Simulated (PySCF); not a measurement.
C6H4Cl, doublet, at a GFN2-xTB geometry. Base run: B3LYP/6-31G (PySCF).

Here is a job for PySCF.
```python
from pyscf import gto, scf, dft

mol = gto.Mole()
mol.atom = '''
    Cl    1.917491    1.088083    0.026869
    C     0.429412    0.205998    0.005591
    C     0.459959   -1.189328   -0.009947
    C    -0.745351   -1.821440   -0.026250
    C    -1.964768   -1.211234   -0.028620
    C    -1.969763    0.182279   -0.012908
    C    -0.778554    0.885384    0.004091
    H     1.399744   -1.717962   -0.008780
    H    -2.888912   -1.766943   -0.041923
    H    -2.910504    0.713164   -0.014056
    H    -0.783284    1.964367    0.016250
'''
mol.basis = '6-31g'
mol.charge = 0
mol.spin = 1
mol.verbose = 4
mol.build()

mf = dft.UKS(mol)
mf.xc = 'b3lyp'
mf.kernel()
mf.analyze()
```

Each row names what was changed in the base input (with any setting that the change needs).

```json
[
 {"change": "base", "ΔE vs base (mEh)": "0.000", "grid points": "142824", "electrons on the grid": "57.00004"},
 {"change": "grids.atom_grid = (30, 110)", "ΔE vs base (mEh)": "0.467", "grid points": "27000", "electrons on the grid": "56.99959"},
 {"change": "grids.level = 2", "ΔE vs base (mEh)": "0.000", "grid points": "100488", "electrons on the grid": "57.00003"},
 {"change": "grids.radi_method = delley", "ΔE vs base (mEh)": "0.000", "grid points": "150144", "electrons on the grid": "57.00003"},
 {"change": "small_rho_cutoff = 0", "ΔE vs base (mEh)": "0.000", "grid points": "142824", "electrons on the grid": "57.00004"},
 {"change": "grids.atom_grid = (150, 974)", "ΔE vs base (mEh)": "0.006", "grid points": "875104", "electrons on the grid": "57.00000"},
 {"change": "grids.level = 5", "ΔE vs base (mEh)": "0.006", "grid points": "395080", "electrons on the grid": "57.00000"},
 {"change": "grids.level = 0", "ΔE vs base (mEh)": "-64.277", "grid points": "10624", "electrons on the grid": "57.03546"},
 {"change": "grids.becke_scheme = stratmann", "ΔE vs base (mEh)": "-0.001", "grid points": "142824", "electrons on the grid": "57.00004"},
 {"change": "grids.atom_grid = (99, 590)", "ΔE vs base (mEh)": "0.007", "grid points": "350696", "electrons on the grid": "57.00000"},
 {"change": "grids.level = 4", "ΔE vs base (mEh)": "0.007", "grid points": "263176", "electrons on the grid": "57.00000"}
]
```

Open shells are given as the SCF converged; they aren't shown to be the lowest states, and a large step between rows can be another state.
